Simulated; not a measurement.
`[OH][GeH]([F])[CH2]Cl` + `CB[SiH2]S` → `[CH3][GeH]([OH])[F]` + `S[SiH2]BCCl`  (redistribution)

Calculated with an electronic-structure code (gas phase, PBE0-D4/def2-TZVP geometries, no zero-point term in ΔE). CCSD(T)/CBS is the MP2 limit (def2-TZVPP, def2-QZVPP) plus CCSD(T) − MP2 in def2-TZVPP, frozen cores. Functionals use def2-TZVPP. B3LYP here is the variant with VWN-RPA as its local correlation; programs differ in this. For Ge outer-core shells are correlated without core-valence functions, which leaves a few kJ/mol of doubt a bond. Scalar relativity is left out up to krypton. One conformer a species, not always the lowest. Close contacts that the SMILES don't draw, and that count in the energies: Cl···B 2.14 Å in `S[SiH2]BCCl`.

| level | ΔE (kJ/mol) | difference from CCSD(T)/CBS |
| --- | --- | --- |
| PBE-D4 | -38.2 | -4.8 |
| r2SCAN-D4 | -34.9 | -1.5 |
| PBE0-D4 | -35.6 | -2.2 |
| B3LYP-D4 | -28.2 | 5.2 |
| ωB97X-V | -27.9 | 5.5 |
| ωB97M-V | -33.2 | 0.2 |
| B2PLYP | -28.6 | 4.8 |
| PBE | -34.9 | -1.5 |
| r2SCAN | -34.2 | -0.8 |
| PBE0 | -32.7 | 0.7 |
| B3LYP | -22.8 | 10.6 |
| HF/def2-TZVPP | -6.0 | 27.4 |
| MP2/def2-TZVPP | -39.6 | -6.2 |
| SCS-MP2/def2-TZVPP | -32.0 | 1.4 |
| CCSD/def2-TZVPP | -27.5 | 5.9 |
| CCSD(T)/def2-TZVPP | -33.3 | 0.1 |
| HF/def2-QZVPP | -5.4 | 28.0 |
| MP2/def2-QZVPP | -39.5 | -6.1 |
| SCS-MP2/def2-QZVPP | -31.5 | 1.9 |
| HF/CBS(def2) | -5.3 | 28.1 |
| MP2/CBS(def2) | -39.7 | -6.3 |
| CCSD/CBS(def2) | -27.6 | 5.8 |
| CCSD(T)/CBS | -33.4 | 0 |

Largest T1 diagnostic among the species: 0.012.

The D4 term adds −5.5 kJ/mol with B3LYP and −2.8 kJ/mol with PBE0; it sums over pairs of atoms, weighted by their polarisabilities, and B3LYP, whose exchange is more repulsive, gets the larger term. In def2-TZVPP, CCSD(T) changes the Hartree–Fock value by −27.3 kJ/mol (the triples alone add −5.7 kJ/mol) and MP2 changes it by −33.6 kJ/mol.

CCSD(T)/CBS has its own doubt, a few kJ/mol and more with outer-core shells, so smaller differences from it don't rank the levels.

Wall-clock times of runs on species here (9 to 11 atoms): PBE-D4/def2-TZVPP single point (4 runs), 1.8 to 3.4 s each; B3LYP-D4/def2-TZVPP single point (4 runs), 3.2 to 7.5 s each; wB97X-V/def2-TZVPP single point (4 runs), 6 to 11 s each; wB97M-V/def2-TZVPP single point (4 runs), 8.5 to 16 s each; PBE0-D4/def2-TZVP relaxation (4 runs), 24 to 45 s each; CCSD(T)/def2-TZVPP single point (4 runs), 1.8 to 6 min each. They ran on 2 to 4 threads of Arm Neoverse V1 or Arm Neoverse V2. The hosts were shared, so the times are rough. The program was a development build.
